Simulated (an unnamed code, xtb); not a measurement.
One start, two levels: In2(CH3)2, start arrangement: trans-bent.

```xyz
10

In    -0.4388    -0.9302    -0.9791
In     0.4388     0.9302     0.9791
C     -0.6756    -3.0395    -0.4499
H     -1.0174    -3.5985    -1.3216
H      0.2840    -3.4419    -0.1155
H     -1.4118    -3.1342     0.3522
C      0.6756     3.0395     0.4499
H      1.0174     3.5985     1.3216
H      1.4118     3.1342    -0.3522
H     -0.2840     3.4419     0.1155
```
Charge 0, spin multiplicity 1.

With GFN2-xTB as run in xtb 6.7.1 the first stationary point (minimum of the loosely bound pieces) lies 21.0 kcal/mol below the start; it ends as a complex of CH3In + CH3In (closest contact In2···H6 2.8 Å); point group C2h.

Task: What does PBE0-D3(BJ)/def2-TZVP with def2 ECPs, restricted as run in the unnamed code give from the same start?

Result: A different structure: the first stationary point (minimum) lies 1.08 kcal/mol below the start; the network of the start is kept, and the end is three-dimensional, 9 bonds (2 C with 4 neighbours, 2 In with 2 neighbours), SMILES [CH3][In][In][CH3]; point group C2h.
Bonds (Å): In1–In2 3.002, In1–C3 2.210, In2–C7 2.210, C3–H4 1.093, C3–H5 1.094, C3–H6 1.094, C7–H8 1.093, C7–H9 1.094, C7–H10 1.094; angles (°): In2–In1–C3 121.4, In1–In2–C7 121.4, In1–C3–H4 110.9, In1–C3–H5 110.4, In1–C3–H6 110.4, H4–C3–H5 108.6, H4–C3–H6 108.6, H5–C3–H6 108.0, In2–C7–H8 110.9, In2–C7–H9 110.4, In2–C7–H10 110.4, H8–C7–H9 108.6, H8–C7–H10 108.6, H9–C7–H10 108.0. Spin–orbit coupling is left out, which matters for heavy atoms.
GFN2-xTB: Distances between the pieces and their soft modes are only loosely converged.
PBE0-D3(BJ): Another start of this set ends 1.90 kcal/mol lower at this level ([CH3][In]([CH3])[In]; Cs). Bonds are judged by distance (1.2 times the sum of covalent radii, 1.32 for bridging hydrogen, 1.5 where pieces are held stiffly; atoms across a flat four-ring of two O, N, S or halogen bridges, and doubly bridged s-block atoms, are not joined).
